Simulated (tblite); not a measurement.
Compound: C₆H₄FS (doublet state).
SMILES: `FC1=CC=C([S])C=C1`

Level: GFN2-xTB in tblite, geometry and Hessian alike; calculated harmonic values, unscaled, isolated species. Against measured fundamentals such values can be off by several per cent, at times by over 20. Open shells enter through the occupations alone, without spin polarisation, and single modes of such species can be off by tens of per cent.

Harmonic wavenumbers (cm⁻¹): 108.4, 239.1, 303.2, 362.5, 364.2, 386.3, 468.3, 598.9, 638.8, 655.4, 809.6, 828.3, 848.9, 905.7, 914.8, 1000.1, 1079.5, 1112.2, 1159.1, 1233.4, 1246.2, 1315.1, 1400.2, 1436.8, 1537.7, 1565.4, 3100.6, 3101.6, 3110.7, 3111.5.

A = 5676, B = 1001, C = 850.9 MHz; mass 127.002 u (most abundant isotopes); point group C2v, symmetry number 2; spin multiplicity 2.

What is the zero-point energy?

½Σν̃ = 17471 cm⁻¹ = 209.00 kJ/mol.

Give the ideal-gas entropy at 298.15 K and 1 bar in the rigid-rotor, harmonic-oscillator model (classical rotation).

Translation 169.27, rotation 113.85, vibration 54.07, spin (R ln 2) 5.76: S = 343.0 J/(mol K).

And Cp and H(298.15 K) − H(0)?

Cp = 112.75 J/(mol K), of which vibrations give 79.49 (their classical limit is 30 R = 249.4); H(298.15 K) − H(0) = 19.94 kJ/mol without the zero-point energy, 10.02 from vibrations.

What must be added to the electronic energy to get the Gibbs energy at 298.15 K and 1 bar?

ZPE + [H(298.15 K) − H(0)] − T·S = 209.00 + 19.94 − 102.25 = 126.69 kJ/mol.

How do the functions run with temperature in this model?

```json
{"T (K)": "50", "S (J/(mol K))": "231.2", "Cp (J/(mol K))": "37.7", "H − H(0) (kJ/mol)": "1.73", "G − H(0) (kJ/mol)": "-9.83", "ln q(vib)": "0.05"}
{"T (K)": "100", "S (J/(mol K))": "260.6", "Cp (J/(mol K))": "49.7", "H − H(0) (kJ/mol)": "3.89", "G − H(0) (kJ/mol)": "-22.18", "ln q(vib)": "0.30"}
{"T (K)": "373.15", "S (J/(mol K))": "370.7", "Cp (J/(mol K))": "134.9", "H − H(0) (kJ/mol)": "29.24", "G − H(0) (kJ/mol)": "-109.08", "ln q(vib)": "3.52"}
{"T (K)": "500", "S (J/(mol K))": "414.7", "Cp (J/(mol K))": "165.6", "H − H(0) (kJ/mol)": "48.40", "G − H(0) (kJ/mol)": "-158.93", "ln q(vib)": "5.42"}
{"T (K)": "750", "S (J/(mol K))": "490.0", "Cp (J/(mol K))": "204.6", "H − H(0) (kJ/mol)": "95.15", "G − H(0) (kJ/mol)": "-272.32", "ln q(vib)": "9.24"}
{"T (K)": "1000", "S (J/(mol K))": "552.2", "Cp (J/(mol K))": "227.4", "H − H(0) (kJ/mol)": "149.37", "G − H(0) (kJ/mol)": "-402.82", "ln q(vib)": "12.86"}
```

q(vib) and H(0) count from the zero-point level.

Hindered rotation and anharmonicity are outside this model.

Run time: the GFN2-xTB harmonic vibrations run behind this (12 atoms in its input) took 0.31 s (wall time) on one thread of Arm Neoverse V2. The host was shared with other jobs, which can slow a run.
